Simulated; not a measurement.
Reactions of `CC(C)O[SiH](F)F`.

Gas-phase electronic energies from the program, PBE0-D4/def2-TZVP geometries. CCSD(T)/CBS is the MP2 limit (def2-TZVPP, def2-QZVPP) plus CCSD(T) − MP2 in def2-TZVPP, frozen cores. DFT in def2-TZVPP. Elements past krypton have def2 core potentials. For Ge, Sn outer-core shells are correlated without core-valence functions, which leaves a few kJ/mol of doubt a bond. Scalar relativity is left out up to krypton. Each species was taken in one conformer, which may not be the lowest.

```csv
reaction,B2PLYP (kcal/mol),CCSD/CBS(def2) (kcal/mol),ωB97M-V (kcal/mol),HF/CBS(def2) (kcal/mol)
`CC(C)O[SiH](F)F` + `F[Si](F)(F)[SiH3]` → `F[SiH](F)[Si](F)(F)F` + `CC(C)O[SiH3]`,14.2,14.9,14.9,14.6
`CC(C)O[SiH](F)F` + `OB(S)Cl` → `CC(C)OB(S)Cl` + `O[SiH](F)F`,-1.8,-1.9,-1.7,-0.4
`CC(C)O[SiH](F)F` + `[OH][Sn][OH]` → `CC(C)[O][Sn][OH]` + `O[SiH](F)F`,1.7,2.1,2.0,3.7
`CC(C)O[SiH](F)F` + `C[SiH](Cl)CF` → `CC(C)O[SiH](F)Cl` + `C[SiH](F)CF`,2.5,2.9,2.3,3.6
`CC(C)O[SiH](F)F` + `C=CC(C)=O` → `C=C[SiH](F)F` + `CC(=O)OC(C)C`,16.0,17.3,14.9,18.1
`CC(C)O[SiH](F)F` + `C[SiH2]BS` → `C[SiH2][SiH](F)F` + `CC(C)OBS`,-2.2,-0.6,-1.7,-0.1
`CC(C)O[SiH](F)F` + `O[CH](F)[GeH2][F]` → `OC(F)[SiH](F)F` + `CC(C)[O][GeH2][F]`,16.3,17.2,16.5,18.2
```

(1) Give the CCSD(T)/CBS values in the same order. (An estimate is asked.)

Largest T1 diagnostic: 0.018, for `[OH][Sn][OH]`.

## Answers

(1) The calculation gave: 14.8, -2.3, 1.5, 2.8, 16.7, -0.8, 16.6 kcal/mol.

Wall times of runs on species here: PBE0-D4/def2-TZVP vibrational analysis (11 runs), 38 s to 4.1 min each. They ran on 2 to 4 threads of various AMD EPYC and Arm Neoverse processors (where recorded), plus one NVIDIA H100 GPU for one of the runs. Some shared hosts and GPUs; development build.
